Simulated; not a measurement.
A set of 12 reactions (ligand exchange), with CCSD(T)/CBS values in kJ/mol:

| reaction | ΔE |
| --- | --- |
| `N=C([SiH3])O[SiH3]` + `N=CCF` → `FC/C=N\[SiH3]` + `N=C(O)[SiH3]` | 59.0 |
| `O[SiH2]C[SiH2]O` + `[NH2][GeH2][OH]` → `O[SiH2][NH][GeH2][OH]` + `C[SiH2]O` | -65.1 |
| `O[Si]S` + `O[SiH3]` → `[SiH3]O[Si]S` + H₂O | -19.0 |
| `[CH3][Mo](=[O])(=[S])[Cl]` + H–F → `[CH3][Mo](=[O])([F])=[S]` + HCl | 19.7 |
| `NB(N)Cl` + H–F → `NB(F)Cl` + NH₃ | -38.1 |
| `C[SiH](C)I` + `O[SiH3]` → `C[SiH](C)O[SiH3]` + HI | -18.0 |
| `CC(=S)O[SiH2]O` + `CN[SiH2]O` → `CN([SiH2]O)[SiH2]O` + `CC(O)=S` | 5.7 |
| `CSS[SiH2][SiH3]` + H–F → `F[SiH2][SiH3]` + `CSS` | -54.6 |
| `OB([SiH3])CF` + CH₃SH → `CSB(O)CF` + SiH₄ | -88.8 |
| `C[CH2][In]([Cl])[Cl]` + NH₃ → `C[CH2][In]([NH2])[Cl]` + HCl | 105.7 |
| `[NH2][GeH2][SiH2]F` + `CN[SiH2]Cl` → `CN([SiH2]F)[SiH2]Cl` + `[NH2][GeH3]` | -72.3 |
| `O[SiH](O)S[SiH](O)F` + `C[SiH](N)O` → `C[Si@H](O)N[Si@@H](O)F` + `O[SiH](O)S` | -9.6 |

Isolated molecules relaxed with PBE0-D4/def2-TZVP; ΔE leaves out vibrations. CCSD(T)/CBS adds triple-zeta CCSD(T) − MP2 to the extrapolated MP2 energy (def2 sets, frozen cores). This one scheme is used for every species. Functionals use def2-TZVPP. Elements past krypton have def2 core potentials. For Ge, I, In, Mo outer-core shells are correlated without core-valence functions, which leaves a few kJ/mol of doubt a bond. Scalar relativity is left out up to krypton. One conformer a species, not always the lowest.

(1) Give the mean, mean absolute and largest difference (level minus CCSD(T)/CBS, kJ/mol) for: PBE-D4, r2SCAN-D4, PBE0-D4, B2PLYP, PBE, PBE0, SCS-MP2/def2-TZVPP, CCSD/def2-TZVPP, CCSD(T)/def2-TZVPP, HF/def2-QZVPP, MP2/def2-QZVPP, SCS-MP2/def2-QZVPP, MP2/CBS(def2), CCSD/CBS(def2). (Best estimate.)

The largest T1 diagnostic in the set is 0.025, for `[CH3][Mo](=[O])([F])=[S]` (customary mark 0.02).

CCSD(T)/CBS is a level of theory with its own doubt, and the functionals carry their triple-zeta basis error, so these figures describe this set and don't rank the functionals.

Answers

(1) Computed: 
```json
{"level": "PBE-D4", "mean": "3.0", "mean absolute": "8.5", "largest": "18.3"}
{"level": "r2SCAN-D4", "mean": "-1.8", "mean absolute": "6.2", "largest": "-16.4"}
{"level": "PBE0-D4", "mean": "2.6", "mean absolute": "6.2", "largest": "12.4"}
{"level": "B2PLYP", "mean": "-2.3", "mean absolute": "5.3", "largest": "-16.2"}
{"level": "PBE", "mean": "2.6", "mean absolute": "9.3", "largest": "23.0"}
{"level": "PBE0", "mean": "2.2", "mean absolute": "7.1", "largest": "16.5"}
{"level": "SCS-MP2/def2-TZVPP", "mean": "-2.2", "mean absolute": "4.4", "largest": "-8.4"}
{"level": "CCSD/def2-TZVPP", "mean": "-3.3", "mean absolute": "4.5", "largest": "-11.2"}
{"level": "CCSD(T)/def2-TZVPP", "mean": "-2.4", "mean absolute": "2.9", "largest": "-8.4"}
{"level": "HF/def2-QZVPP", "mean": "-6.8", "mean absolute": "14.1", "largest": "-42.5"}
{"level": "MP2/def2-QZVPP", "mean": "1.5", "mean absolute": "4.9", "largest": "22.3"}
{"level": "SCS-MP2/def2-QZVPP", "mean": "-1.0", "mean absolute": "3.6", "largest": "10.2"}
{"level": "MP2/CBS(def2)", "mean": "2.7", "mean absolute": "5.9", "largest": "24.3"}
{"level": "CCSD/CBS(def2)", "mean": "-0.9", "mean absolute": "2.3", "largest": "-7.0"}
```

Wall-clock times of runs on species here (2 to 15 atoms): PBE-D4/def2-TZVPP single point (43 runs), 0.2 to 18 s each on 2 to 4 threads, plus one NVIDIA H100 GPU for 9 of the runs; PBE0-D4/def2-TZVPP single point (43 runs), 0.15 to 23 s each on 2 to 4 threads, plus one NVIDIA H100 GPU for 9 of the runs; CCSD(T)/def2-QZVPP single point (10 runs), 0.75 s to 9 min each on 2 to 4 threads, plus one NVIDIA H100 GPU for 2 of the runs; MP2/def2-QZVPP single point (33 runs), 3.5 to 42 s each on 2 to 4 threads, plus one NVIDIA H100 GPU for 10 of the runs; CCSD(T)/def2-TZVPP single point (43 runs), 0.25 s to 16 min each on 2 to 4 threads, plus one NVIDIA H100 GPU for 11 of the runs; PBE0-D4/def2-TZVP vibrational analysis (28 runs), 0.8 s to 2.9 min each on 2 to 4 threads, plus one NVIDIA H100 GPU for one of the runs. They ran on various AMD EPYC, Arm Neoverse and Intel Xeon processors (where recorded). Some hosts and some GPUs were shared, so the times are rough. The program was a development build.
